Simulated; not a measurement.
Program: an electronic-structure code.

The input (input.yaml):

```yaml
crystal:
  periodic: [false, false, false]
  atoms:
    - { symbol: O, position_ang: [0.440025, -1.561445, 0.498116] }
    - { symbol: C, position_ang: [0.309715, -0.438554, 0.932814] }
    - { symbol: S, position_ang: [0.620524, -0.019087, 2.666666] }
    - { symbol: "N", position_ang: [-0.077776, 0.611033, 0.176634] }
    - { symbol: Ge, position_ang: [-0.429121, 0.308434, -1.635864] }
    - { symbol: H, position_ang: [0.951065, -1.287145, 2.983452] }
    - { symbol: H, position_ang: [-0.164714, 1.518763, 0.609746] }
    - { symbol: H, position_ang: [0.847267, -0.193067, -2.315461] }
    - { symbol: H, position_ang: [-0.830662, 1.698886, -2.151963] }
    - { symbol: H, position_ang: [-1.583222, -0.689019, -1.761239] }
basis:
  gaussian: { orbitals: def2-mTZVP }
hamiltonian:
  xc: pbe0
  dispersion: d4
neb:
  order_check: false
  images: 2
  f_tol: 0.05
  max_iterations: 8
  initial_path: idpp
  climbing: true
  final_atoms:
    - { symbol: O, position_ang: [-0.89542395, -1.08192587, 0.93582153] }
    - { symbol: C, position_ang: [0.06803327, -0.35202604, 1.01205131] }
    - { symbol: S, position_ang: [1.04032303, -0.17035387, 2.52875152] }
    - { symbol: "N", position_ang: [0.513563, 0.39975057, -0.01731865] }
    - { symbol: Ge, position_ang: [-0.410031, 0.30137618, -1.64152117] }
    - { symbol: H, position_ang: [0.26817318, -1.04234267, 3.20774436] }
    - { symbol: H, position_ang: [1.32306321, 0.98702315, 0.12128633] }
    - { symbol: H, position_ang: [0.36918953, 1.26777042, -2.54750562] }
    - { symbol: H, position_ang: [-1.85023535, 0.77393246, -1.42798597] }
    - { symbol: H, position_ang: [-0.34355393, -1.13440533, -2.16842262] }
  optimiser: cg
```

Launched with:

```bash
$ dft run input.yaml --threads 2 --pin off --max-ram 3072MiB --backend cpu --events-out ev --progress --plain --runs-dir out
```

What does the program answer?

The program refused the input.

```
Error: YAML parse error: error: line 37 column 14: unknown variant `cg`, expected one of quadratic_models, fire, lbfgs
  --> <input>:37:14
   |
35 |     - { symbol: H, position_ang: [-1.85023535, 0.77393246, -1.42798597] }
36 |     - { symbol: H, position_ang: [-0.34355393, -1.13440533, -2.16842262] }
37 |   optimiser: cg
   |              ^ unknown variant `cg`, expected one of quadratic_models, fire, lbfgs
```

Time and hardware: the PBE0-D4/def2-mTZVP path search behind this (10 atoms in its input) lasted 0.02 s of wall time on 2 threads of Arm Neoverse V1. The host was shared with other jobs. The program was a development build.
